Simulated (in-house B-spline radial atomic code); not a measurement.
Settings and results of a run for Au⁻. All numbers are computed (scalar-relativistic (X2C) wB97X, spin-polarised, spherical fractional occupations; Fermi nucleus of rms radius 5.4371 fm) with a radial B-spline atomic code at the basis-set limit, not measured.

Command:
```bash
python run_scf.py task.json out
```
Settings (nuclear radius in fm, mass in u):
```
Z                79
configuration    [Xe] 4f14 5d10 6s2
hamiltonian      x2c
method           wb97x
spin_polarised   True
nucleus          fermi
rms_radius       5.4371
atomic_mass      196.96657
speed_of_light   137.035999084
```

Output (hartree, bohr):
```
 radial grid: 77 intervals, B-splines of order 8, outer radius 50 bohr

 iter        energy (Eh)    residual
    1      -19013.001088    6.97e-01
    2      -18979.661490    4.52e-01
    3      -19012.150512    2.63e-01
    4      -19015.504534    8.15e-02
    5      -18983.907770    2.72e-01
    6      -19014.724631    1.27e-01
    7      -19015.510274    6.65e-02
    8      -19015.662178    5.18e-02
    9      -19015.656992    5.51e-02
   10      -19015.657656    5.49e-02
   11      -19015.655945    5.53e-02
   12      -19015.780995    2.85e-02
   13      -19015.837697    7.28e-03
   14      -19015.840573    2.51e-03
   15      -19015.840999    1.99e-04
   16      -19015.841003    7.47e-05
   17      -19015.841004    7.60e-06
   18      -19015.841004    2.31e-06
   19      -19015.841004    4.26e-07

 total energy                    -19015.84100
 kinetic                           21856.3498
 electron-nucleus                 -47943.6050
 Hartree                            7442.4236
 exact exchange                      -68.5171
 exchange-correlation               -302.4924

 orbital      occ     eigenvalue          <r>       <r^2>       <1/r>       r_max
 1s up      1.000     -2961.1747    0.0160221 0.000362509     106.407    0.009431
 1s down    1.000     -2961.1747    0.0160221 0.000362509     106.407    0.009431
 2s up      1.000      -523.2004     0.070261  0.00590882     24.9973     0.05998
 2s down    1.000      -523.2004     0.070261  0.00590882     24.9973     0.05998
 2p up      3.000      -454.3089     0.063611   0.0049644     20.2998     0.04915
 2p down    3.000      -454.3089     0.063611   0.0049644     20.2998     0.04915
 3s up      1.000      -123.8211      0.18325   0.0385518     8.96879      0.1698
 3s down    1.000      -123.8211      0.18325   0.0385518     8.96879      0.1698
 3p up      3.000      -103.6734     0.184214   0.0394655     7.73036      0.1687
 3p down    3.000      -103.6734     0.184214   0.0394655     7.73036      0.1687
 3d up      5.000       -81.2074     0.167652   0.0329215     7.15351      0.1375
 3d down    5.000       -81.2074     0.167652   0.0329215     7.15351      0.1375
 4s up      1.000       -26.9922     0.407063    0.187198     3.73434      0.3833
 4s down    1.000       -26.9922     0.407063    0.187198     3.73434      0.3833
 4p up      3.000       -20.3271     0.432426    0.212719      3.2627      0.4025
 4p down    3.000       -20.3271     0.432426    0.212719      3.2627      0.4025
 4d up      5.000       -12.0645     0.458372    0.242896     2.89298       0.411
 4d down    5.000       -12.0645     0.458372    0.242896     2.89298       0.411
 5s up      1.000        -3.9632     0.931577    0.974276     1.48532      0.8516
 5s down    1.000        -3.9632     0.931577    0.974276     1.48532      0.8516
 5p up      3.000        -2.1746      1.07531      1.3109     1.23961       0.954
 5p down    3.000        -2.1746      1.07531      1.3109     1.23961       0.954
 4f up      7.000        -2.9880     0.498239     0.30087     2.46301      0.3759
 4f down    7.000        -2.9880     0.498239     0.30087     2.46301      0.3759
 5d up      5.000        -0.1428      1.64449     3.34702    0.821898       1.212
 5d down    5.000        -0.1428      1.64449     3.34702    0.821898       1.212
 6s up      1.000        -0.0703       3.4013     13.9871    0.387504       2.461
 6s down    1.000        -0.0703       3.4013     13.9871    0.387504       2.461

 Slater integrals (Eh)
   F0(5d up,5d up)               0.558978
   F2(5d up,5d up)               0.279776
   F4(5d up,5d up)               0.182407
   F0(5d up,5d down)             0.558978
   F2(5d up,5d down)             0.279776
   F4(5d up,5d down)             0.182407
   F0(5d up,6s up)               0.337061
   G2(5d up,6s up)               0.072551
   F0(5d up,6s down)             0.337061
   F0(5d down,5d down)           0.558978
   F2(5d down,5d down)           0.279776
   F4(5d down,5d down)           0.182407
   F0(5d down,6s up)             0.337061
   F0(5d down,6s down)           0.337061
   G2(5d down,6s down)           0.072551
   F0(6s up,6s up)               0.268729
   F0(6s up,6s down)             0.268729
   F0(6s down,6s down)           0.268729
```


One-electron X2C: radii and densities carry no picture-change correction, so inner-shell <1/r> comes out high (for 1s by about 2 % at Z = 33, 5 % at 54, 10 % at 75, 30 % at 118) and <r> low.

Timing: the calculation behind this took 3.9 s on one thread (processor not recorded).
